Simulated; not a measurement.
All-electron atom: Rn IV in [Xe] 4f14 5d9.75 6s2 6p3 7p0.25 (fractional occupations, a model configuration).

Method: Dirac Kohn-Sham, Wu-Cohen GGA, spin-unpolarised, spherical densities, point nucleus; open shells fill j = l - 1/2 first; computed with a radial shooting solver on a logarithmic mesh with Libxc functionals.

Energy parts (hartree):
part                       energy
total                 -23617.2078
kinetic                28036.5414
electron-nucleus      -60123.7361
Hartree                 8891.7908
exchange-correlation    -421.8039

Orbitals (lengths in bohr, moments of r in powers of bohr):
orbital,occ.,eigenvalue (hartree),<r^2>
1s1/2,2,-3619.139,0.0003149
2s1/2,2,-659.3787,0.004693
2p1/2,2,-634.3559,0.003277
2p3/2,4,-533.2243,0.004452
3s1/2,2,-162.6131,0.03036
3p1/2,2,-151.2872,0.02747
3p3/2,4,-128.4136,0.03371
3d3/2,4,-110.0715,0.02553
3d5/2,6,-105.2848,0.02721
4s1/2,2,-39.69802,0.1435
4p1/2,2,-34.71128,0.1446
4p3/2,4,-28.95957,0.1742
4d3/2,4,-20.90359,0.1777
4d5/2,6,-19.83260,0.1875
4f5/2,6,-9.31597,0.1936
4f7/2,8,-9.05709,0.1991
5s1/2,2,-8.60975,0.6608
5p1/2,2,-6.80103,0.7378
5p3/2,4,-5.59158,0.8975
5d3/2,4,-2.99681,1.255
5d5/2,5.75,-2.83130,1.336
6s1/2,2,-1.91332,3.474
6p1/2,2,-1.44082,4.432
6p3/2,1,-1.25736,5.393
6d3/2,0,-0.70425,10.22
7s1/2,0,-0.68659,16.22
6d5/2,0,-0.68603,10.76
7p1/2,0.25,-0.55558,21.43
7p3/2,0,-0.51376,24.84

The highest occupied level is 7p1/2 at -15.118 eV. The configuration is held as typed, so some empty levels lie below it. Summed over all electrons, <r^2> = 52.07 bohr^2, which gives a Langevin (diamagnetic) susceptibility term of -41.2 x 10^-6 cm^3/mol.

Run time: the run behind this needed 0.31 s of wall time on one thread (processor not recorded).
